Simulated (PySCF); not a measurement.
Species: PtCp(CN)(PH3), C6H8NPPt (singlet state).
Geometry (PBE0-D3(BJ)/def2-SVP, Å), atoms numbered from 1 in this order:
```
atom  x, y, z in Å
Pt1    0.1584    0.0947   -0.4961
C2     1.3861    0.3594    1.3842
C3     1.0072   -1.0434    1.4537
C4    -0.3787   -1.1053    1.5733
C5    -0.8838    0.2522    1.5559
C6     0.2213    1.1490    1.5769
H7     2.4079    0.7316    1.3221
H8     1.6915   -1.8866    1.3777
H9    -0.9849   -2.0093    1.6009
H10   -1.9292    0.5359    1.6753
H11    0.1766    2.2349    1.6302
C12    1.5212    0.0893   -1.8907
N13    2.3298    0.0870   -2.7298
P14   -1.3528    0.1196   -2.1232
H15   -2.1903   -1.0129   -2.3076
H16   -0.8534    0.2786   -3.4362
H17   -2.3553    1.1248   -2.1062
```

NICS = −σ at a ghost point: NICS(0) at the centroid of the ring atoms, NICS(1) 1 Å to either side along the normal of their mean plane, zz for the tensor component along that normal. Level: GIAO B3LYP/pcSseg-1 (def2-TZVP on Pt) (PySCF, non-relativistic apart from core potentials, gas phase) on the PBE0-D3(BJ)/def2-SVP geometry, one conformer. Atoms past krypton carry core potentials. Spin–orbit coupling is left out although an atom past zinc is present.

Ring bond lengths (Å): C2–C3 1.455, C3–C4 1.392, C4–C5 1.449, C5–C6 1.423, C6–C2 1.420.

Problem. What do the NICS probes read (ppm)?

Solution. 
```csv
ring,type,NICS(0),"NICS(1), two faces","NICS(1)zz, two faces",rms pucker (Å),"centre to ring atoms, mean (Å)"
C2–C3–C4–C5–C6,5-membered carbocycle,-16.1,-40.6 / -8.7,-52.9 / -26.4,0.04,1.21
```

Problem. What can be read from them?

Solution. 
- C2–C3–C4–C5–C6: mean NICS(1)zz -39.6 ppm, shielded. C2, C3, C4, C5, C6 have four or more neighbours, and the NICS criterion for π rings isn't applied. The two faces differ by 26.5 ppm, so no symmetry operation interchanges them. NICS(0) lies 9 ppm above the mean NICS(1).

Problem. How do the values depend on the level or the medium?

Solution. 
```
                                level  NICS(0), C2–C3–C4–C5–C6  mean NICS(1)zz, C2–C3–C4–C5–C6
B3LYP/pcSseg-1 (def2-TZVP on Pt), gas                    -16.1                           -39.6
 PBE0/pcSseg-1 (def2-TZVP on Pt), gas                    -16.5                           -40.7
```

The geometry is the same throughout.

Wall-clock times with 17 atoms in the input: B3LYP/pcSseg-1 Pt:def2-TZVP NMR shielding, 2.3 min; PBE0/pcSseg-1 Pt:def2-TZVP NMR shielding, 3.2 min. They ran on one thread of Intel Xeon at 2.5 GHz. This isn't a like-for-like benchmark. The machines were shared, so the times are rough.
